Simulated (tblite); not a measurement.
C6H7O (doublet state).
SMILES: `c1(C)[c]cc(o1)C`

Computed values, GFN2-xTB/tblite, gas phase, harmonic and unscaled. Errors from tens to a few hundred cm⁻¹ against measured bands are possible. Open shells enter through the occupations alone, without spin polarisation, and single modes of such species can be off by tens of per cent.

Harmonic wavenumbers (cm⁻¹): 48.3, 52.2, 183.0, 237.9, 279.3, 374.6, 510.9, 580.6, 596.3, 694.8, 800.2, 938.7, 957.4, 1004.7, 1015.2, 1024.4, 1036.5, 1105.4, 1206.9, 1243.9, 1330.7, 1394.1, 1396.2, 1459.8, 1460.6, 1467.7, 1471.0, 1549.6, 1606.7, 2999.2, 3001.1, 3012.8, 3015.6, 3060.1, 3063.8, 3193.0.

A = 6760, B = 2136, C = 1656 MHz; mass 95.050 u (most abundant isotopes); point group Cs, symmetry number 1; spin multiplicity 2.

Problem. Zero-point energy?

Solution. ½Σν̃ = 24187 cm⁻¹ = 69.15 kcal/mol.

Problem. Entropy at 500 K, 1 bar (ideal gas, RRHO, classical rotation)?

Solution. Translation 42.16, rotation 28.54, vibration 32.61, spin (R ln 2) 1.38: S = 104.7 cal/(mol K).

Problem. And Cp and H(500 K) − H(0)?

Solution. Cp = 40.80 cal/(mol K), of which vibrations give 32.85 (their classical limit is 36 R = 71.5); H(500 K) − H(0) = 12.20 kcal/mol without the zero-point energy, 8.23 from vibrations.

Problem. What must be added to the electronic energy to get the Gibbs energy at 500 K and 1 bar?

Solution. ZPE + [H(500 K) − H(0)] − T·S = 69.15 + 12.20 − 52.34 = 29.01 kcal/mol.

Problem. Which modes carry the vibrational entropy at 500 K?

Solution. 48.3 cm⁻¹: 5.91; 52.2 cm⁻¹: 5.76; 183.0 cm⁻¹: 3.28; 237.9 cm⁻¹: 2.78; 279.3 cm⁻¹: 2.47; 374.6 cm⁻¹: 1.93 cal/(mol K); the other 30 give 10.48 together.

Problem. Blend soft modes into free rotors: weight 1/[1 + (100 cm⁻¹/ν̃)⁴] for the oscillator and the rest for a rotor with moment μB/(μ + B), μ = h/(8π²ν), B = 10⁻⁴⁴ kg m². What vibrational entropy results?

Solution. 29.21 cal/(mol K) in place of 32.61, which changes −T·S at 500 K by +1.70 kcal/mol.

Problem. How do the functions run with temperature in this model?

Solution. 
```
 T (K)  S (cal/(mol K))  Cp (cal/(mol K))  H − H(0) (kcal/mol)  G − H(0) (kcal/mol)  ln q(vib)
    50             56.7              11.7                 0.49                -2.35       0.54
   100             65.7              14.7                 1.15                -5.42       1.46
298.15             87.2              27.4                 5.27               -20.74       4.80
373.15             94.0              32.7                 7.52               -27.54       6.04
   750            123.6              52.3                23.95               -68.74      12.23
  1000            139.7              59.8                38.02              -101.71      16.14
```

q(vib) and H(0) count from the zero-point level.

Hindered rotation and anharmonicity are outside this model.

The run took 0.34 s on an Arm Neoverse V1 with one thread, no GPU, on a shared host. The figure is for the frequency step alone.
